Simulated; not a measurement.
All-electron atom: U I in [Rn] 5f3 6d2 7s1 (not the ground configuration).

Calculated with a radial shooting solver on a logarithmic mesh with Libxc functionals: Dirac Kohn-Sham, PBEsol, spin-unpolarised, spherical densities, finite nucleus; open shells fill j = l - 1/2 first; Fermi nuclear charge, rms radius 5.8571 fm.

Energy parts (hartree):
total: -28057.9744
kinetic: 34303.3129
electron-nucleus: -72365.9924
Hartree: 10476.2115
exchange-correlation: -471.5063

Orbitals (lengths in bohr, moments of r in powers of bohr; <r^-3> diverges for s and p1/2):
orbital  occ.  eigenvalue (hartree)      <r>  <r^-3>  small-component weight
1s1/2       2             -4248.484  0.01366       -                1.27e-01
2s1/2       2             -793.4983  0.05657       -                3.00e-02
2p1/2       2             -766.0466  0.04577       -                3.02e-02
2p3/2       4             -625.4913  0.05600   35320                2.55e-02
3s1/2       2             -200.2573   0.1473       -                1.03e-02
3p1/2       2             -187.5760   0.1383       -                1.03e-02
3p3/2       4             -155.1966   0.1567    8758                8.89e-03
3d3/2       4             -134.7733   0.1351    1559                8.78e-03
3d5/2       6             -128.1990   0.1405    1200                8.44e-03
4s1/2       2             -50.96028   0.3202       -                3.73e-03
4p1/2       2             -45.21107   0.3184       -                3.64e-03
4p3/2       4             -36.76655   0.3550    2309                3.11e-03
4d3/2       4             -27.51776   0.3517   385.5                2.90e-03
4d5/2       6             -25.96382   0.3627   288.7                2.77e-03
4f5/2       6             -13.80745   0.3521   71.16                2.43e-03
4f7/2       8             -13.40265   0.3575   66.60                2.38e-03
5s1/2       2             -11.27503   0.6681       -                1.20e-03
5p1/2       2              -9.03673   0.6949       -                1.11e-03
5p3/2       4              -7.03647   0.7742   544.8                9.25e-04
5d3/2       4              -3.74303   0.8683   74.90                7.32e-04
5d5/2       6              -3.44649   0.8966   55.29                6.92e-04
6s1/2       2              -1.69986    1.478       -                2.90e-04
6p1/2       2              -1.05552    1.658       -                2.30e-04
6p3/2       4              -0.73286    1.906   83.57                1.74e-04
7s1/2       1              -0.14036    4.172       -                3.36e-05
5f5/2       3              -0.09090    1.512   5.590                2.88e-04
6d3/2       2              -0.07329    3.335   4.312                5.74e-05
5f7/2       0              -0.06116    1.581   5.012                2.71e-04
6d5/2       0              -0.05727    3.612   2.844                4.89e-05

The highest occupied level is 6d3/2 at -1.994 eV. Summed over all electrons, <r^2> = 101.8 bohr^2, which gives a Langevin (diamagnetic) susceptibility term of -80.7 x 10^-6 cm^3/mol. The density falls to 0.001 e/bohr^3 at r = 5.23 bohr. The electron density at the nucleus is 6.126e+06 e/bohr^3.

Time and hardware: the run behind this took 0.28 s on one thread (processor not recorded).
